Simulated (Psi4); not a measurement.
Psi4 was given this input:
```
memory 2 GB

molecule mol {
0 2
C     0.003336   -0.168612   -1.162041
C    -0.000512    0.025874    0.178321
N    -0.003815    0.192819    1.328877
H     0.932323   -0.249064   -1.696896
H    -0.922563   -0.244247   -1.702920
}

set {
  basis 6-31g**
  reference uhf
}

energy('omp2')
print_variables()
```

Question: Estimate the number of basis functions that Psi4 with OMP2/6-31G** returns for this input.

Answer: 55

Question: Estimate the SCF-reference <S^2> that OMP2/6-31G** returns for this input.

Answer: 0.933

Question: What is the computed total energy (OMP2/6-31G**)?

Answer: -131.7196 Eh

These values belong to the state on which the SCF converged, which isn't shown to be the lowest.
